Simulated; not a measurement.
Isolated molecules relaxed with PBE0-D4/def2-TZVP; ΔE leaves out vibrations. CCSD(T)/CBS adds triple-zeta CCSD(T) − MP2 to the extrapolated MP2 energy (def2 sets, frozen cores). DFT in def2-TZVPP. One conformer a species, not always the lowest.

`NC(F)([SiH3])[SiH3]` + `O[SiH2][AlH2]` → `[AlH2][SiH2]O[SiH3]` + `NC(F)[SiH3]`  (ligand exchange at the Si–C bond)

`NC(F)([SiH3])[SiH3]`:

```xyz
13

N     0.452   -1.506    0.244
C    -0.117   -0.331   -0.274
F    -0.868   -0.578   -1.486
Si    1.253    0.895   -0.773
Si   -1.377    0.386    0.961
H     1.150   -1.933   -0.351
H    -0.219   -2.198    0.552
H     0.667    2.016   -1.547
H     2.239    0.155   -1.606
H     1.922    1.421    0.444
H    -2.282   -0.720    1.375
H    -2.155    1.470    0.313
H    -0.666    0.921    2.149
```

`O[SiH2][AlH2]`:

```xyz
8

O     1.751    0.495   -0.383
Si    0.347    0.461    0.503
Al   -1.297   -0.955   -0.654
H     2.474    1.018   -0.033
H     0.615   -0.041    1.889
H    -0.180    1.850    0.702
H    -2.727   -1.157    0.013
H    -0.984   -1.670   -2.037
```

`[AlH2][SiH2]O[SiH3]`:

Z-matrix (Å, degrees):
```
Si
O 1 1.650
Al 1 2.463 2 110.9
H 1 1.497 2 108.9 3 122.8
H 1 1.497 2 108.9 3 -122.9
Si 2 1.635 1 142.4 3 178.6
H 3 1.588 1 121.8 2 0.7
H 3 1.590 1 118.9 2 -179.3
H 6 1.487 2 110.3 1 63.1
H 6 1.483 2 108.2 1 -177.1
H 6 1.487 2 110.3 1 -57.3
```

`NC(F)[SiH3]`:

Z-matrix (Å, degrees):
```
C
F 1 1.424
Si 1 1.905 2 107.5
N 1 1.404 2 112.9 3 -123.3
H 1 1.095 2 104.9 3 118.2
H 3 1.484 1 110.0 2 45.0
H 3 1.488 1 108.0 2 -75.0
H 3 1.485 1 109.4 2 165.8
H 4 1.010 1 113.5 2 64.1
H 4 1.011 1 113.8 2 -62.9
```

CCSD(T)/CBS gives -122.2 kJ/mol.

(1) Another level gave -103.8 kJ/mol. Which?
A. PBE-D4/def2-TZVPP
B. MP2/def2-TZVPP
C. SCS-MP2/def2-TZVPP
D. PBE0/def2-TZVPP

Largest T1 diagnostic among the species: 0.013.

Results:

(1) A. PBE-D4 -103.8, PBE0 -116.7, SCS-MP2/def2-TZVPP -130.9, MP2/def2-TZVPP -124.9 kJ/mol.

In def2-TZVPP, CCSD(T) changes the Hartree–Fock value by +32.9 kJ/mol (the triples alone add +5.4 kJ/mol) and MP2 changes it by +31.3 kJ/mol. From PBE to PBE0 (25 % exact exchange), in def2-TZVPP and without D4, ΔE moves by −9.2 kJ/mol. The D4 term adds +6.0 kJ/mol with B3LYP and +3.1 kJ/mol with PBE0; it sums over pairs of atoms, weighted by their polarisabilities, and B3LYP, whose exchange is more repulsive, gets the larger term.

B3LYP here is the variant with VWN-RPA as its local correlation; programs differ in this.

CCSD(T)/CBS has its own doubt, a few kJ/mol and more with outer-core shells, so smaller differences from it don't rank the levels.

Wall-clock times of runs on species here (8 to 13 atoms): PBE-D4/def2-TZVPP single point (4 runs), 1.9 to 3.6 s each on 2 to 4 threads; PBE0-D4/def2-TZVPP single point (4 runs), 2.4 to 4.2 s each on 2 to 4 threads; PBE0-D4/def2-TZVP relaxation (4 runs), 21 to 31 s each on 2 to 4 threads; CCSD(T)/def2-TZVPP single point (4 runs), 46 s to 2.1 min each on 2 to 4 threads; PBE0-D4/def2-TZVP vibrational analysis (2 runs), 1.9 to 2.5 min each on 2 threads. They ran on various Arm Neoverse and Intel Xeon processors. The hosts were shared, so the times are rough. The program was a development build.
